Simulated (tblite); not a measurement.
Compound: C12H8O3.
Geometry (GFN2-xTB, Å), atoms numbered from 1 in this order:
```xyz
23
C12H8O3 angstrom
C      4.143    1.350    0.615
C      4.553    0.086    0.318
O      3.503   -0.703    0.036
C      2.391    0.059    0.150
C      1.117   -0.548   -0.100
C      0.804   -1.841   -0.453
C     -0.595   -1.891   -0.568
C     -1.051   -0.625   -0.278
C     -2.388   -0.110   -0.245
C     -2.875    1.143    0.039
C     -4.278    1.055   -0.088
C     -4.544   -0.233   -0.437
O     -3.411   -0.947   -0.536
O     -0.011    0.193    0.007
C      2.735    1.340    0.508
H      4.762    2.183    0.877
H      5.525   -0.362    0.274
H      1.501   -2.639   -0.606
H     -1.200   -2.734   -0.829
H     -2.296    2.003    0.303
H     -4.989    1.842    0.060
H     -5.463   -0.748   -0.638
H      2.062    2.155    0.669
```

Computed values, GFN2-xTB/tblite, gas phase, harmonic and unscaled. Against measured fundamentals such values can be off by several per cent, at times by over 20. One conformer, not necessarily the lowest.

Harmonic wavenumbers (cm⁻¹): 49.4, 50.0, 61.6, 97.2, 133.4, 143.1, 279.8, 289.4, 357.8, 403.2, 451.9, 501.9, 581.9, 582.6, 600.6, 608.7, 656.4, 666.9, 760.4, 760.6, 809.7, 812.2, 813.5, 833.6, 844.1, 844.3, 849.3, 849.6, 858.2, 858.4, 947.3, 961.4, 1036.6, 1036.8, 1039.9, 1071.1, 1087.5, 1112.9, 1116.4, 1138.4, 1159.9, 1199.4, 1219.3, 1221.5, 1290.3, 1311.1, 1363.9, 1377.1, 1383.0, 1415.6, 1459.9, 1509.2, 1532.9, 1581.3, 1602.6, 3169.8, 3169.9, 3186.8, 3187.0, 3188.5, 3197.8, 3198.3, 3198.6.

A = 2202, B = 279.7, C = 248.2 MHz; mass 200.047 u (most abundant isotopes); point group C2v, symmetry number 2.

Problem. What is the zero-point energy?

Solution. ½Σν̃ = 36541 cm⁻¹ = 437.13 kJ/mol.

Problem. What is S at 298.15 K and 1 bar for an ideal gas of classical rigid rotors and harmonic oscillators?

Solution. Translation 174.94, rotation 128.21, vibration 149.48: S = 452.6 J/(mol K).

Problem. And Cp and H(298.15 K) − H(0)?

Solution. Cp = 197.42 J/(mol K), of which vibrations give 164.16 (their classical limit is 63 R = 523.8); H(298.15 K) − H(0) = 33.02 kJ/mol without the zero-point energy, 23.11 from vibrations.

Problem. Which modes carry the vibrational entropy at 298.15 K?

Solution. 49.4 cm⁻¹: 20.26; 50.0 cm⁻¹: 20.16; 61.6 cm⁻¹: 18.43; 97.2 cm⁻¹: 14.68; 133.4 cm⁻¹: 12.12; 143.1 cm⁻¹: 11.56 J/(mol K); the other 57 give 52.28 together.

Problem. What must be added to the electronic energy to get the Gibbs energy at 298.15 K and 1 bar?

Solution. ZPE + [H(298.15 K) − H(0)] − T·S = 437.13 + 33.02 − 134.95 = 335.20 kJ/mol.

Problem. How do the functions run with temperature in this model?

Solution. 
```tsv
T (K)	S (J/(mol K))	Cp (J/(mol K))	H − H(0) (kJ/mol)	G − H(0) (kJ/mol)	ln q(vib)
150	353.2	106.5	10.82	-42.17	4.10
250	420.7	165.6	24.28	-80.90	7.17
400	519.7	260.4	56.42	-151.45	11.90
600	643.7	350.2	118.21	-268.02	18.47
900	801.5	425.1	235.73	-485.64	28.02
```

q(vib) and H(0) count from the zero-point level.

Hindered rotation and anharmonicity are outside this model. Other conformers, if any are populated, would add a mixing term that is left out.

On one thread of an Arm Neoverse V2, shared host with 96 logical CPUs at a one-minute load of 10, this took 1.1 s wall. The figure is for the frequency step alone.
